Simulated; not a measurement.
A set of 12 reactions (redistribution), with CCSD(T)/CBS values in kJ/mol:

```json
{"reaction": "`C[SiH2]Cl` + `[NH2][Ga]([Cl])[O][SiH3]` → `C[SiH2]O[SiH3]` + `[NH2][Ga]([Cl])[Cl]`", "ΔE": "-52.3"}
{"reaction": "`[SiH3]B[SiH2]Cl` + `F[SiH2][NH][AlH2]` → `F[SiH2]B[SiH3]` + `[AlH2][NH][SiH2]Cl`", "ΔE": "10.9"}
{"reaction": "`[F][Ge][Cl]` + `CC(C)OB(F)S` → `CC(C)[O][Ge][F]` + `FB(S)Cl`", "ΔE": "76.4"}
{"reaction": "`O[SiH](F)[O][GeH3]` + `B[SiH2][SiH3]` → `O[SiH](F)[SiH2][SiH3]` + `B[O][GeH3]`", "ΔE": "-11.2"}
{"reaction": "`NBO[SiH2]Cl` + `[CH3][SnH3]` → `N[BH][SnH3]` + `CO[SiH2]Cl`", "ΔE": "200.9"}
{"reaction": "`CB(Cl)O[SiH3]` + `C=C(N)[SiH3]` → `[SiH3]OBCl` + `C=C([SiH3])NC`", "ΔE": "84.3"}
{"reaction": "`O[SiH2]O[SiH](O)O` + `N[SiH2][SiH3]` → `N[SiH](O)O` + `O[SiH2]O[SiH2][SiH3]`", "ΔE": "10.2"}
{"reaction": "`[CH3][Al]([NH2])[Cl]` + `SB(S)S` → `[CH3][Al]([SH])[Cl]` + `NB(S)S`", "ΔE": "-55.8"}
{"reaction": "`[OH][Zr]([OH])([Cl])[Cl]` + `[OH][Zr]([OH])([c]1ccccc1)[c]1ccccc1` → 2 `[OH][Zr]([OH])([Cl])[c]1ccccc1`", "ΔE": "-10.0"}
{"reaction": "`ClC[SiH2][SbH2]` + `NC(=O)[SiH2]Cl` → `Cl[SiH2][SbH2]` + `NC(=O)[SiH2]CCl`", "ΔE": "9.6"}
{"reaction": "`C[SiH](Cl)S[SiH2]Cl` + `[F][InH][Cl]` → `C[SiH2]S[SiH2]Cl` + `[F][In]([Cl])[Cl]`", "ΔE": "14.1"}
{"reaction": "`C[CH2][AlH][SH]` + `C[N](C)[ZnH]` → `C[N](C)[AlH][SH]` + `C[CH2][ZnH]`", "ΔE": "-56.1"}
```

Isolated molecules relaxed with PBE0-D4/def2-TZVP; ΔE leaves out vibrations. CCSD(T)/CBS is the MP2 limit (def2-TZVPP, def2-QZVPP) plus CCSD(T) − MP2 in def2-TZVPP, frozen cores. This one scheme is used for every species. DFT in def2-TZVPP. B3LYP here is the variant with VWN-RPA as its local correlation; programs differ in this. def2 core potentials past Kr. For Ga, Ge, In, Sb, Sn, Zr outer-core shells are correlated without core-valence functions, which leaves a few kJ/mol of doubt a bond. Scalar relativity is left out up to krypton. Each species was taken in one conformer, which may not be the lowest.

**Question.** Give the mean, mean absolute and largest difference (level minus CCSD(T)/CBS, kJ/mol) for: PBE-D4, PBE0-D4, B3LYP-D4, B2PLYP, r2SCAN, PBE0, B3LYP, HF/def2-TZVPP, MP2/def2-TZVPP, SCS-MP2/def2-TZVPP, CCSD/def2-TZVPP, HF/def2-QZVPP, MP2/def2-QZVPP, MP2/CBS(def2). (Best estimate.)

**Answer.** The program gave:
```csv
level,mean,mean absolute,largest
PBE-D4,-2.4,4.8,-20.3
PBE0-D4,-1.3,2.9,-10.9
B3LYP-D4,-1.3,2.6,-7.6
B2PLYP,-1.0,1.4,-4.7
r2SCAN,0.0,1.8,-3.8
PBE0,-1.6,3.2,-11.2
B3LYP,-1.9,3.3,8.6
HF/def2-TZVPP,-0.6,8.5,23.3
MP2/def2-TZVPP,0.5,2.3,-8.2
SCS-MP2/def2-TZVPP,-0.5,1.8,-4.7
CCSD/def2-TZVPP,-0.4,1.3,3.1
HF/def2-QZVPP,-0.3,8.7,24.6
MP2/def2-QZVPP,1.1,2.2,7.6
MP2/CBS(def2),1.2,2.2,7.6
```

The largest T1 diagnostic in the set is 0.016, for `[OH][Zr]([OH])([Cl])[Cl]` (customary mark 0.02).

CCSD(T)/CBS is a level of theory with its own doubt, and the functionals carry their triple-zeta basis error, so these figures describe this set and don't rank the functionals.

Wall times of runs on species here (3 to 27 atoms): PBE-D4/def2-TZVPP single point (47 runs), 0.9 to 16 s each on 2 to 10 threads, plus one NVIDIA H100 GPU for 8 of the runs; PBE0-D4/def2-TZVPP single point (47 runs), 0.95 to 16 s each on 2 to 10 threads, plus one NVIDIA H100 GPU for 8 of the runs; CCSD(T)/def2-QZVPP single point (5 runs), 11 to 23 s each on one NVIDIA H100 GPU, with 2 threads; MP2/def2-QZVPP single point (40 runs), 3.3 to 55 s each on 2 to 10 threads, plus one NVIDIA H100 GPU for 9 of the runs; CCSD(T)/def2-TZVPP single point (45 runs), 2 s to 6.2 min each on 2 to 10 threads, plus one NVIDIA H100 GPU for 14 of the runs; PBE0-D4/def2-TZVP vibrational analysis (33 runs), 14 s to 6.4 min each on 2 to 4 threads, plus one NVIDIA H100 GPU for one of the runs. They ran on various AMD EPYC, Arm Neoverse and Intel Xeon processors (where recorded). Some hosts and some GPUs were shared, and the program was a development build.
